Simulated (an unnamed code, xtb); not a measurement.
One start, two levels: C4H5Si (intended: SMILES C1=C[SiH]C=C1), every atom displaced at random, sigma 0.10 A.

```xyz
10

C      1.1836    -0.5923    -0.2175
C      0.7775     0.2352    -0.9441
Si    -1.0996     0.8933    -0.5822
C     -1.1181     0.0357     0.9080
C      0.1486    -0.6380     0.8407
H      2.0954    -1.1143    -0.1259
H      1.2725     0.7670    -1.9501
H     -1.6942     1.9668    -1.2591
H     -1.7950    -0.0827     1.5699
H      0.2291    -1.4707     1.7603
```
Charge 0, spin multiplicity 2.

With GFN2-xTB in xtb the first stationary point (minimum) lies 78.6 kcal/mol below the start; the intended bonds are there; point group C2v.

Q: What does PBE0/def2-TZVP, unrestricted in the unnamed code give from the same start?

A: The same connectivity: the first stationary point (minimum) lies 80.8 kcal/mol below the start; the intended bonds are there; point group Cs.
Distances (Å): C1–C2 1.362, C1–C5 1.459, C1–H6 1.086, C2–Si3 1.810, C2–H7 1.080, Si3–C4 1.810, Si3–H8 1.479, C4–C5 1.362, C4–H9 1.080, C5–H10 1.086; angles (°): C2–C1–C5 117.3, C2–C1–H6 122.9, C5–C1–H6 119.8, C1–C2–Si3 104.1, C1–C2–H7 123.5, Si3–C2–H7 132.3, C2–Si3–C4 96.9, C2–Si3–H8 128.7, C4–Si3–H8 128.7, Si3–C4–C5 104.1, Si3–C4–H9 132.3, C5–C4–H9 123.5, C1–C5–C4 117.3, C1–C5–H10 119.8 (the first ones only). GFN2-xTB: This xTB method has no spin polarisation; the multiplicity only sets the occupations.
PBE0: <S²> = 0.76. Bonds are judged by distance (1.2 times the sum of covalent radii, 1.32 for bridging hydrogen, 1.5 where pieces are held stiffly; atoms across a flat four-ring of two O, N, S or halogen bridges, and doubly bridged s-block atoms, are not joined).
